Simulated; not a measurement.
The palladium ion Pd14+, 32 electrons, occupied as [Ar] 3d10 4s2 4p2 (the NIST ground configuration). All-electron calculation, Dirac Kohn-Sham, AM05, spin-unpolarised, spherical densities, point nucleus; open shells fill j = l - 1/2 first. Program: a radial shooting solver on a logarithmic mesh with Libxc functionals.

Unscreened Slater integrals over Kohn-Sham orbitals (hartree). Large and small components are both included. Empty in this configuration: 4p3/2.

integral,value
"F0(4p1/2,4p1/2)",1.0328
"F0(4p1/2,4s1/2)",1.0475
"G1(4p1/2,4s1/2)",0.71723
"F0(4p1/2,3d5/2)",1.3131
"G3(4p1/2,3d5/2)",0.11666
"F0(4p1/2,3d3/2)",1.3150
"G1(4p1/2,3d3/2)",0.11787
"F0(4p1/2,4p3/2)",1.0225
"G2(4p1/2,4p3/2)",0.53987
"F0(4s1/2,4s1/2)",1.0633
"F0(4s1/2,3d5/2)",1.3401
"G2(4s1/2,3d5/2)",0.12242
"F0(4s1/2,3d3/2)",1.3420
"G2(4s1/2,3d3/2)",0.12143
"F0(4s1/2,4p3/2)",1.0368
"G1(4s1/2,4p3/2)",0.70774
"F0(3d5/2,3d5/2)",2.5725
"F2(3d5/2,3d5/2)",1.2835
"F4(3d5/2,3d5/2)",0.81915
"F0(3d5/2,3d3/2)",2.5846
"F2(3d5/2,3d3/2)",1.2880
"G2(3d5/2,3d3/2)",1.2815
"G4(3d5/2,3d3/2)",0.81783
"F0(3d5/2,4p3/2)",1.2915
"F2(3d5/2,4p3/2)",0.34482
"G1(3d5/2,4p3/2)",0.11451
"G3(3d5/2,4p3/2)",0.11301
"F0(3d3/2,3d3/2)",2.5970
"F2(3d3/2,3d3/2)",1.2928
"F0(3d3/2,4p3/2)",1.2935
"F2(3d3/2,4p3/2)",0.34245
"G1(3d3/2,4p3/2)",0.11405
"G3(3d3/2,4p3/2)",0.11215
"F0(4p3/2,4p3/2)",1.0128
"F2(4p3/2,4p3/2)",0.53617

Time and hardware: the run behind this needed 0.15 s of wall time on one thread (processor not recorded).
